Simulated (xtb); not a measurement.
C₂H₅O₂, charge +1, singlet, at a GFN2-xTB geometry, atoms displaced at random by about 0.06 Å a coordinate; GFN2-xTB in xtb.

A correct input:

The xtb input:
```
$ xtb mol.xyz --gfn 2 --chrg 1 --uhf 0 --opt --json

# file mol.xyz
9

C     -0.16051712     0.01859667     0.03652274
O      0.13771989     1.32054767    -0.11194882
O     -1.35308818    -0.35644871     0.05706711
H     -1.99570803     0.27971468     0.00279775
C      1.04803148    -0.97304780     0.04723429
H      2.05986362    -0.55541811    -0.07043687
H      0.98047335    -1.70318175     0.91287599
H      1.02410622    -1.52239455    -0.79293377
H      0.98042774     1.52503209    -0.17260633
```

It converges to -14.51051 Eh.

Edit:
```diff
-$ xtb mol.xyz --gfn 2 --chrg 1 --uhf 0 --opt --json
+$ xtb mol.xyz --gfn 3 --chrg 1 --uhf 0 --opt --json
```

Question: What does the program do after this edit?

Answer: --gfn 3 names no method. The program accepts it and gives the same energy as the correct input, -14.51051 Eh, so here the slip does no harm.

Edit:
```diff
-$ xtb mol.xyz --gfn 2 --chrg 1 --uhf 0 --opt --json
+$ xtb mol.xyz --gfn 2 --chrg 1 --uhf 0 --opt --iterations 3 --json
```

Question: What happens when this is run?

Answer: --iterations 3 is too few SCF cycles. The run doesn't converge: `-1- scf: Self consistent charge iterator did not converge`.

Edit:
```diff
-$ xtb mol.xyz --gfn 2 --chrg 1 --uhf 0 --opt --json
+$ xtb mol.xyz --gfn 2 --chrg 1 --uhf 0 --opt --gnf2 --json
```

Question: Predict the outcome of the edited job.

Answer: An option is misspelt. The program ignores the option; the run is otherwise unchanged.
